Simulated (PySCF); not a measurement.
Levels of Ra⁷⁷⁺ from EOM-EA-GCCSD

Reference: closed-shell Ra⁷⁸⁺, [Ne]; one electron is added. Calculated with PySCF 2.14, two-component X2C-1e with screened spin-orbit coupling, an uncontracted even-tempered set (16 s from 17 bohr⁻², ratio 2.6; 14 p from 22 bohr⁻², ratio 2.6; 6 d from 23 bohr⁻², ratio 2.8; 3 f from 470 bohr⁻², ratio 2.8); frozen 1s2; the 50 highest virtual spinors dropped; of the others 52 kept and the rest restored at second order. No Breit or QED terms. Binding energies in eV.

| level | Koopmans | second order | EOM-CCSD |
| --- | --- | --- | --- |
| 3s1/2 | 10899.5 | 10900.5 | 10900.5 |
| 3p1/2 | 10687.2 | 10688.4 | 10688.4 |
| 3p3/2 | 9818.9 | 9819.8 | 9819.8 |
| 3d3/2 | 9581.9 | 9582.8 | 9582.8 |
| 3d5/2 | 9393.5 | 9394.1 | 9394.1 |

Electric-dipole lines between these computed levels:

```json
{"lower": "3s1/2", "upper": "3p1/2", "ΔE (eV)": "212.05", "vacuum wavelength (nm)": "5.847"}
{"lower": "3s1/2", "upper": "3p3/2", "ΔE (eV)": "1080.6", "vacuum wavelength (nm)": "1.147"}
{"lower": "3p1/2", "upper": "3d3/2", "ΔE (eV)": "1105.6", "vacuum wavelength (nm)": "1.121"}
{"lower": "3p3/2", "upper": "3d3/2", "ΔE (eV)": "237.05", "vacuum wavelength (nm)": "5.230"}
{"lower": "3p3/2", "upper": "3d5/2", "ΔE (eV)": "425.68", "vacuum wavelength (nm)": "2.913"}
```

For comparison, the ionisation energy of Ra⁷⁷⁺ is 10890 ± 120 eV (theoretical estimate listed by NIST; NIST Atomic Spectra Database, ionization energies).

Only part of the computed levels is shown.
